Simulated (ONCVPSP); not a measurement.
**Pseudopotential generation for In: ONCV, PBE, fully relativistic.**

indium, optimised norm-conserving Vanderbilt (ONCV), made with ONCVPSP 4.0.1 (PBE, fully relativistic). Core [Kr], reference 4d10 5s2 5p1. Waves: 5s: rc 1.75 bohr, ncon 4, nbas 7, qcut 4.8 1/bohr, 2 projectors, debl 2.7 Ha; 5p: rc 3.05 bohr, ncon 3, nbas 8, qcut 3.1 1/bohr, 2 projectors, debl 3.5 Ha; 4d: rc 1.75 bohr, ncon 5, nbas 10, qcut 8.1 1/bohr, 2 projectors, debl 1.6 Ha. Local part: polynomial inside 1.10 bohr (lpopt 5, dvloc0 -1 Ha). Core correction: none.

Open shells are filled in proportion to 2j + 1.

All-electron outer shells of the reference configuration (PBE, scalar-relativistic, ld1.x):

```json
{"shell": "4s", "level (eV)": "-119.66", "outermost node (bohr)": "0.41", "outermost maximum (bohr)": "0.77"}
{"shell": "4p", "level (eV)": "-78.13", "outermost node (bohr)": "0.42", "outermost maximum (bohr)": "0.82"}
{"shell": "4d", "level (eV)": "-18.62", "outermost node (bohr)": "0.40", "outermost maximum (bohr)": "0.94"}
{"shell": "5s", "level (eV)": "-8.21", "outermost node (bohr)": "1.02", "outermost maximum (bohr)": "2.16"}
{"shell": "5p", "level (eV)": "-2.52", "outermost node (bohr)": "1.14", "outermost maximum (bohr)": "2.85"}
```

Problem. Does the generator finish with these settings?

Solution. No. ONCVPSP 4.0.1 stopped with "ERROR pspot: first pseudo wave function has node, program will stop": the optimised pseudo-wave of the first projector has a node, so the radial equation cannot be inverted for a potential. It happened in the s channel.

The ONCVPSP run behind this lasted 0.28 s of wall time on one thread (processor not recorded).
